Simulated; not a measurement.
Reaction (formal exchange of groups at the Si–C bond): `FC(F)[SiH2][SiH3]` + `C=COC=C` → `C=CO[SiH2][SiH3]` + `C=CC(F)F`

Isolated molecules relaxed with PBE0-D4/def2-TZVP; ΔE leaves out vibrations. CBS: MP2 limit from def2 TZ/QZ plus the TZ coupled-cluster correction, frozen cores. DFT in def2-TZVPP. B3LYP here is the variant with VWN-RPA as its local correlation; programs differ in this. One conformer a species, not always the lowest.

(1) Is it downhill or uphill in electronic energy at CCSD(T)/CBS, and by how much? (An estimate is asked.)

(2) What do these levels give: PBE-D4, B3LYP-D4, HF/def2-TZVPP, MP2/def2-TZVPP, SCS-MP2/def2-TZVPP, CCSD/def2-TZVPP, HF/def2-QZVPP, MP2/def2-QZVPP, SCS-MP2/def2-QZVPP, HF/CBS(def2), MP2/CBS(def2), CCSD/CBS(def2)? (An estimate is asked.)

Largest T1 diagnostic among the species: 0.013.

Answers

(1) Computed: Downhill: ΔE = -1.53 eV.

(2) The calculation gave: PBE-D4 -1.27, B3LYP-D4 -1.43, HF/def2-TZVPP -1.70, MP2/def2-TZVPP -1.57, SCS-MP2/def2-TZVPP -1.58, CCSD/def2-TZVPP -1.56, HF/def2-QZVPP -1.71, MP2/def2-QZVPP -1.58, SCS-MP2/def2-QZVPP -1.59, HF/CBS(def2) -1.71, MP2/CBS(def2) -1.58, CCSD/CBS(def2) -1.57 eV.

From PBE to PBE0 (25 % exact exchange), in def2-TZVPP and without D4, ΔE moves by −0.12 eV. In def2-TZVPP, CCSD(T) changes the Hartree–Fock value by +0.17 eV (the triples alone add +0.04 eV) and MP2 changes it by +0.12 eV.

Wall-clock times of runs on species here (9 to 13 atoms): PBE-D4/def2-TZVPP single point (4 runs), 1.1 to 3.3 s each; B3LYP-D4/def2-TZVPP single point (4 runs), 1.9 to 6.5 s each; PBE0-D4/def2-TZVP relaxation (4 runs), 13 to 73 s each; CCSD(T)/def2-TZVPP single point (4 runs), 27 s to 4 min each. They ran on 2 to 4 threads of Arm Neoverse V1 or Intel Xeon 6975P-C (where recorded). Some hosts were shared, and the program was a development build.
